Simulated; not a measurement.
Reactions of C₂H₅F₂NO (`CNC(O)(F)F`).

Gas-phase electronic energies from the program, PBE0-D4/def2-TZVP geometries. CCSD(T)/CBS is the MP2 limit (def2-TZVPP, def2-QZVPP) plus CCSD(T) − MP2 in def2-TZVPP, frozen cores. This one scheme is used for every species, atoms too. Open shells (•) are unrestricted, without spin–orbit coupling. Spin–orbit coupling would lower the free atoms: a little for C, F, O. One conformer a species, not always the lowest.

**Question.** Order these by ΔE at CCSD(T)/CBS, lowest first. (An estimate is asked.)
A. `CNC(O)(F)F` → `COC(N)(F)F`
B. `CNC(O)(F)F` → 2 C• + 2 F• + 5 H• + N• + O•
C. `CNC(O)(F)F` + H₂ → `CNC(O)F` + H–F
D. `CNC(O)(F)F` + `ClC1BC1` → `C[C@@H]1B[C@H]1Cl` + `NC(O)(F)F`
E. `CNC(O)(F)F` → `[CH2]` (triplet) + `NC(O)(F)F`
F. `CNC(O)(F)F` + H–F → `CNC(F)(F)F` + H₂O
G. `CNC(O)(F)F` + HCl → `OC(F)(F)Cl` + CH₃NH₂
H. `CNC(O)(F)F` → `NC(F)OCF`

**Answer.** C (-40.4 kJ/mol), D (-26.1 kJ/mol), F (+6.7 kJ/mol), A (+17.9 kJ/mol), H (+42.3 kJ/mol), G (+64.4 kJ/mol), E (+408.6 kJ/mol), B (+4256.6 kJ/mol).

Largest T1 diagnostic: 0.012, for `NC(F)OCF`.

Wall times of runs on species here (2 to 11 atoms): CCSD(T)/def2-QZVPP single point (5 runs), 0.15 to 5.5 s each on 2 threads; CCSD(T)/def2-TZVPP single point (15 runs), 0.1 s to 5.2 min each on 2 to 4 threads. They ran on various AMD EPYC, Arm Neoverse and Intel Xeon processors (where recorded). Some hosts were shared, and the program was a development build.
